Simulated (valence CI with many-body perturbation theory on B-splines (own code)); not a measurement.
## Level structure of Rg⁹⁸⁺

Method: valence CI with perturbative core correlation (CI+MBPT): three valence electrons over a frozen Dirac-Fock core [Ne], radial functions for each j: 9 s, 9 p, 8 d, 6 f, 3 g, 1 h, with the one-electron correlation potential Σ1 (screened to all orders), the two-electron term Σ2, the three-electron term Σ3, Breit, model QED; selected single and double excitations, second order for the rest, scaled by the run's own slope (own B-spline code, finite nucleus).

The last digits are not significant, and no measured levels were compared; by estimate large intervals hold to a few tenths of a per cent, small ones and those within an open d or f shell to about a per cent. The start configuration was taken from a lighter ion of the sequence.

Levels 1 to 36 of 36, with energies above the lowest level, (3s^2 3p1/2) J=1/2. "Leading %" is the weight of the configuration and term that name the level; weights of strongly mixed levels are sums over their largest components and can fall short, so below about 35 % the name and the second component can differ from the true leading terms, or belong to a minority configuration. In the jj column 3d3/2^4 stands for four electrons in 3d with j = 3/2. Lifetimes count E1, E2, E3, M1 and M2 decay at the calculated energies, and are blank where another channel may lead or the interval is too uncertain; long ones can be off by a factor of two.

```
No.  Configuration  Term    J  E (Ry)  Leading %   Second component  Lifetime                 Leading jj
  1         3s2 3p   2P°  1/2    0.00        100                                      3s^2 3p1/2 (100 %)
  2         3s 3p2    4P  1/2   23.93         46     33 % 3s 3p2 2S   9.58 ps         3s 3p1/2^2 (100 %)
  3         3s2 3p   2P°  3/2  211.37         99                      5.09 ps          3s^2 3p3/2 (99 %)
  4         3s 3p2    4P  3/2  231.04         84     12 % 3s 3p2 2D    744 fs      3s 3p1/2 3p3/2 (98 %)
  5         3s 3p2    2D  5/2  233.39         65     34 % 3s 3p2 4P   17.2 ps     3s 3p1/2 3p3/2 (100 %)
  6         3s 3p2    2D  3/2  235.11         33     33 % 3s2 3d 2D   48.8 fs      3s 3p1/2 3p3/2 (66 %)
  7         3s 3p2    2P  1/2  237.15         67     33 % 3s 3p2 4P   5.63 fs     3s 3p1/2 3p3/2 (100 %)
  8         3s2 3d    2D  3/2  241.26         64     22 % 3s 3p2 2D   3.87 fs          3s^2 3d3/2 (64 %)
  9       3s 3p 3d   4F°  3/2  256.67         66  18 % 3s 3p 3d 2D°   4.37 ps      3s 3p1/2 3d3/2 (93 %)
 10       3s 3p 3d   2F°  5/2  259.25         38  36 % 3s 3p 3d 4F°   9.67 ps     3s 3p1/2 3d3/2 (100 %)
 11            3p3   2P°  3/2  259.55         31       18 % 3p3 2D°   89.3 fs       3p1/2^2 3p3/2 (63 %)
 12       3s 3p 3d   4D°  1/2  263.10         52  43 % 3s 3p 3d 2P°   7.32 fs     3s 3p1/2 3d3/2 (100 %)
 13       3s 3p 3d   2P°  3/2  265.01         21  20 % 3s 3p 3d 4D°   3.90 fs      3s 3p1/2 3d3/2 (70 %)
 14         3s2 3d    2D  5/2  277.92         99                       332 fs          3s^2 3d5/2 (99 %)
 15         3p2 3d    2D  3/2  285.45         44     32 % 3p2 3d 4F   2.27 ps       3p1/2^2 3d3/2 (99 %)
 16       3s 3p 3d   4P°  5/2  298.02         38  32 % 3s 3p 3d 4D°    340 fs     3s 3p1/2 3d5/2 (100 %)
 17       3s 3p 3d   2F°  7/2  300.03         42  35 % 3s 3p 3d 4F°    379 fs     3s 3p1/2 3d5/2 (100 %)
 18       3s 3p 3d   2F°  5/2  301.39         49  25 % 3s 3p 3d 2D°    347 fs     3s 3p1/2 3d5/2 (100 %)
 19       3s 3p 3d   2P°  3/2  301.68         40  30 % 3s 3p 3d 2D°    184 fs      3s 3p1/2 3d5/2 (99 %)
 20         3p2 3d    2D  5/2  326.40         37     18 % 3p2 3d 4D    340 fs       3p1/2^2 3d5/2 (99 %)
 21         3s 3p2    4P  5/2  443.82         66     34 % 3s 3p2 2D   23.1 fs         3s 3p3/2^2 (100 %)
 22         3s 3p2    2S  1/2  448.56         67     21 % 3s 3p2 4P   7.65 fs         3s 3p3/2^2 (100 %)
 23         3s 3p2    2P  3/2  449.41         57     32 % 3s 3p2 2D   3.78 fs         3s 3p3/2^2 (100 %)
 24            3p3   2D°  5/2  468.20         44  22 % 3s 3p 3d 4D°   19.9 fs      3s 3p3/2 3d3/2 (56 %)
 25            3p3   4S°  3/2  469.60         35       28 % 3p3 2D°   8.33 fs       3p1/2 3p3/2^2 (64 %)
 26       3s 3p 3d   4P°  1/2  470.92         77  10 % 3s 3p 3d 4D°   9.21 fs      3s 3p3/2 3d3/2 (91 %)
 27       3s 3p 3d   4D°  3/2  471.21         33  17 % 3s 3p 3d 4P°   4.61 fs      3s 3p3/2 3d3/2 (73 %)
 28       3s 3p 3d   2F°  7/2  471.78         49  42 % 3s 3p 3d 4F°   9.98 fs     3s 3p3/2 3d3/2 (100 %)
 29            3p3   2P°  1/2  471.96         62  19 % 3s 3p 3d 2P°   7.18 fs       3p1/2 3p3/2^2 (62 %)
 30            3p3   2D°  5/2  472.45         34  24 % 3s 3p 3d 4F°   4.81 fs      3s 3p3/2 3d3/2 (66 %)
 31       3s 3p 3d   2D°  3/2  475.85         53  16 % 3s 3p 3d 4P°   3.30 fs      3s 3p3/2 3d3/2 (90 %)
 32       3s 3p 3d   2F°  5/2  477.10         47       22 % 3p3 2D°   2.71 fs      3s 3p3/2 3d3/2 (78 %)
 33       3s 3p 3d   2P°  1/2  478.31         48       28 % 3p3 2P°   2.56 fs      3s 3p3/2 3d3/2 (71 %)
 34         3p2 3d    2F  5/2  492.87         43     32 % 3p2 3d 4F   16.3 fs   3p1/2 3p3/2 3d3/2 (86 %)
 35         3p2 3d    4F  3/2  494.09         40     25 % 3p2 3d 4D   9.35 fs   3p1/2 3p3/2 3d3/2 (96 %)
 36         3p2 3d    4D  1/2  494.57         80     16 % 3p2 3d 2P   7.47 fs  3p1/2 3p3/2 3d3/2 (100 %)
```

The ionisation energy to 3s2 1S_0 of the next ion comes out as 19112 eV. All 36 levels together are meant to be complete up to 494.88 Ry.

The calculation behind this took 13 s of wall time on one thread of Arm Neoverse V2. The host was shared with other jobs.
